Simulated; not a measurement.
**C2H6AlN (SMILES CC#[N+][AlH3-]): the energy, rung by rung**

C2H6AlN: 10 atoms, total charge 0, spin state singlet. SMILES: `CC#[N+][AlH3-]`. Geometry: optimised at B3LYP/def2-SVP.

```xyz
10

C    -1.0092    1.5586   -1.2281
C    -0.3477    0.5409   -0.4291
N     0.1774   -0.2666    0.2050
Al    1.1117   -1.7008    1.3325
H    -1.5169    2.2790   -0.5690
H    -1.7529    1.0890   -1.8896
H    -0.2673    2.0922   -1.8415
H     0.5485   -3.0089    0.6045
H     0.5054   -1.3363    2.7670
H     2.6339   -1.2980    1.0513
```

Quantity: the dissociation energy of the C2–C1 bond into doublet CH3AlN and doublet CH3 (shapes relaxed at B3LYP/def2-SVP, no zero-point term), in eV. The values are calculated.

```
           level                    kind  program  value (eV)  less CCSD(T)/def2-SVP
     HF/def2-SVP            Hartree–Fock  unnamed        3.58                  -1.03
    PBE/def2-SVP                     GGA  unnamed        4.62                  +0.01
  B3LYP/def2-SVP           global hybrid  unnamed        4.44                  -0.17
wB97M-V/def2-SVP  range-separated hybrid  unnamed        4.61                   0.00
    MP2/def2-SVP     perturbation theory  unnamed        4.80                  +0.19
CCSD(T)/def2-SVP   coupled cluster or CI  unnamed        4.61                   0.00
```

CCSD(T)/def2-SVP is the highest level here, not the true value. The values span 3.58 to 4.80 eV. Hartree–Fock misses the correlation of the electron pair that is broken and comes out low. Measured bond enthalpies also hold zero-point and thermal terms, a few tenths of an eV less.

Cost: 18 timed runs behind this (inputs of 4 to 10 atoms) took 0.1 to 11 s of wall time each (median 1.2 s), on one thread of Arm Neoverse V1. Launch command of the longest: `dft run in.yaml --threads 1 --pin off --max-ram 3480MiB --events-out events.jsonl --progress --plain --runs-dir runs`. The hosts were shared with other jobs. The program was a development build.
